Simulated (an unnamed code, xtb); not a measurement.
Constitutional and geometric isomers with formula C2H4Si. Isolated molecules, 0 K electronic values unless said otherwise. Strings in code marks are SMILES.

Quantity: electronic energy of isomers of C2H4Si relative to `C#C[SiH3]`, in kcal/mol. The restricted reference of `C1=[SiH]C1` and `C=C=[SiH2]` is unstable towards unrestricted orbitals.

Level 1: frozen-core CCSD(T)/cc-pVQZ // ωB97X-D3(BJ)/def2-TZVP (unnamed code)
Level 2: frozen-core MP2/cc-pVQZ // ωB97X-D3(BJ)/def2-TZVP (unnamed code)
Level 3: HF/cc-pVQZ // ωB97X-D3(BJ)/def2-TZVP (unnamed code)
Level 4: GFN2-xTB (xtb)

```json
[
 {"species": "`C1=C[SiH2]1`", "level 1": "8.88", "level 2": "9.29", "level 3": "13.5", "level 4": "24.4"},
 {"species": "`C1=[SiH]C1`", "level 1": "47.5", "level 2": "47.2", "level 3": "65.0", "level 4": "49.4"},
 {"species": "`C=C=[SiH2]`", "level 1": "22.2", "level 2": "25.4", "level 3": "30.5", "level 4": "22.2"}
]
```
